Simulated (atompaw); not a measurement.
**Pseudopotential generation for arsenic: PAW (atompaw), LDA (PW92), scalar-relativistic.**

| Quantity | Value |
| --- | --- |
| Element | arsenic |
| Generator | atompaw 4.2.0.5 |
| Type | PAW |
| Functional | LDA (PW92) |
| Relativity | scalar-relativistic |
| Frozen core | [Ne] |
| Valence charge | 23 |
| Reference configuration | 3s2 3p6 3d10 4s2 4p3 |
| Partial waves | 3s (bound): rc 0.80 bohr; 4s (bound): rc 1.10 bohr; 3p (bound): rc 1.05 bohr; 4p (bound): rc 1.10 bohr; 3d (bound): rc 0.85 bohr; 3d channel at -2.45 Ry: rc 0.85 bohr |
| Local potential | ultrasoft scheme with l = 3 at 0 Ry, radius 0.85 bohr |
| Core correction | smooth core density matched at 1.05 bohr |
| Augmentation charge | sinc compensation charge, radius 1.00 bohr; PAW radius 1.10 bohr; waves and projectors: custom rrkj gramschmidtortho |

Task: Does the generator finish with these settings?

Result: No. atompaw 4.2.0.5 stopped with "atompaw: The overlap operator has at least one negative eigenvalue!": the overlap operator built from these waves and projectors is not positive definite.

Time and hardware: the atompaw run behind this lasted 7.8 s of wall time on one thread (processor not recorded).
